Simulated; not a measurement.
The gradient vanishes at this geometry of F2H4OSi2 (drawn as O[Si@@H](F)[SiH2]F) (point group C1).

```xyz
9

O     -1.0276     1.4286    -0.7256
Si    -0.4824     0.5587     0.5479
F     -1.7034    -0.1242     1.3266
Si     0.8841    -1.0965    -0.4091
F      1.4931    -2.0201     0.7557
H     -1.4803     2.2595    -0.5711
H      0.1785     1.4359     1.5493
H      0.1168    -1.9654    -1.3369
H      2.0214    -0.4765    -1.1368
```
Charge 0, spin multiplicity 1.

### Question
Minimum or saddle, according to PBE0/def2-TZVP, restricted as run?

### Answer
Minimum. Harmonic wavenumbers (cm⁻¹): 41, 102, 189, 214, 240, 342 (the lowest ones).
